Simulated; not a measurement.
Values are calculated unless marked as measured or tabulated.
Exchange energies: the exact (Fock) value of the Kohn-Sham orbitals and density-functional approximations, in hartree. Species: Sm58+ [He] 2s2; Ra+ [Rn] 7s1. Code: a radial shooting solver on a logarithmic mesh with Libxc functionals. Model: non-relativistic Kohn-Sham, PBE, spin-polarised, spherical densities, point nucleus. Every spin shell is full or empty, so the densities are truly spherical. Functionals are evaluated on that one density, not self-consistently.

\begin{tabular}{lrr}
functional & Sm58+ & Ra+ \\ \hline
exact & -50.1902 & -401.218 \\
LDA & -43.985 & -386.42 \\
B88 & -50.151 & -401.30 \\
PBE & -49.746 & -399.70 \\
PBEsol & -47.640 & -394.11 \\
revPBE & -50.322 & -400.01 \\
PW91 & -49.906 & -401.23 \\
AM05 & -45.277 & -387.13 \\
TASK & -48.420 & -394.03 \\
\end{tabular}

Of two timed runs behind this, the shorter needed 0.12 s of wall time and the longer 0.46 s, on one thread (processor not recorded).
